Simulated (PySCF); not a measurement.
**Electronic absorption of Ag(CO)(CN)**

Ag(CO)(CN), C₂AgNO (singlet state).
SMILES: `N#[C][Ag]<-[C-]#[O+]`

Method used: TDDFT CAM-B3LYP/def2-SVPD, vertical, gas phase, core orbitals frozen in the response, def2 core potentials past Kr in PySCF 2.14.0, density-fitted response routines. Isolated species at its PBE0-D3(BJ)/def2-SVP geometry, gas phase. Spin–orbit coupling is left out.

```
state  E (eV)  λ (nm)       f  symmetry  main configurations (H = HOMO, L = LUMO)
   S1    4.82   257.0   0.036         Π        H-2→L/L+1 (≥80%), H-3→L/L+1 (≥17%)
   S2    4.82   257.0   0.036         Π        H-2→L/L+1 (≥80%), H-3→L/L+1 (≥17%)
   S3    5.30   234.1  0.0000         –                        H-1/H→L/L+1 (≥74%)
   S4    5.35   231.8  0.0000         –                        H-1/H→L/L+1 (≥86%)
   S5    5.35   231.8  0.0000         –                        H-1/H→L/L+1 (≥86%)
   S6    5.88   211.0   0.205        Σ+                        H-1/H→L/L+1 (≥81%)
   S7    6.47   191.7  0.0000         –        H-5→L/L+1 (≥47%), H-4→L/L+1 (≥47%)
   S8    6.47   191.7  0.0000         –        H-4→L/L+1 (≥47%), H-5→L/L+1 (≥47%)
   S9    6.52   190.1  0.0035         Π        H-3→L/L+1 (≥68%), H-2→L/L+1 (≥15%)
  S10    6.52   190.1  0.0035         Π        H-3→L/L+1 (≥68%), H-2→L/L+1 (≥15%)
```

Triplets, Tamm–Dancoff:

```csv
state,E (eV),λ (nm),"main configurations (H = HOMO, L = LUMO)"
T1,4.48,276.7,"H-2→L/L+1 (≥73%), H-3→L/L+1 (≥22%)"
T2,4.48,276.7,"H-2→L/L+1 (≥73%), H-3→L/L+1 (≥22%)"
T3,4.98,249.0,H-1/H→L/L+1 (≥62%)
```

The lowest singlet level (S1/S2) comes at 257 nm (465 kJ/mol) in the ultraviolet; it is of moderate strength. The most intense listed level is S6 at 5.88 eV (211 nm, f = 0.205), 1.05 eV above S1. S1/S2, S4/S5, S7/S8 and S9/S10 lie within about 0.01 eV of each other in each set; the point group C∞v has degenerate representations, and within a degenerate level the listed configurations can mix freely. For S1 the Löwdin share of silver is 34% in HOMO-2 and 22% in LUMO; for S6 the Löwdin share of silver is 7% in HOMO-1 and 22% in LUMO+1. Orbital energies (eV): HOMO-3 -11.30, HOMO-2 -9.91, HOMO-1 -9.90, HOMO -9.90, LUMO -2.02, LUMO+1 -2.02, LUMO+2 0.71. The listed states span 1.70 eV, and the widest gap between neighbours is 0.59 eV (S6 to S7). All these states lie below the vertical ionisation energy of 10.88 eV (ΔSCF). Symmetry labels in C∞v follow from the direction of the transition dipole and are given only for states with f of 0.002 or more. Orbitals of the list HOMO-3 to LUMO+2 that lie within 0.01 eV of each other are written together with a slash and their weights summed (≥ marks a lower bound); for degenerate orbitals outside that list single weights are arbitrary. Only the lowest 10 singlets were computed, as vertical energies without vibronic structure.

The TDDFT CAM-B3LYP/def2-SVPD run behind this (5 atoms in its input) needed 45 s of wall time on one thread (processor not recorded).
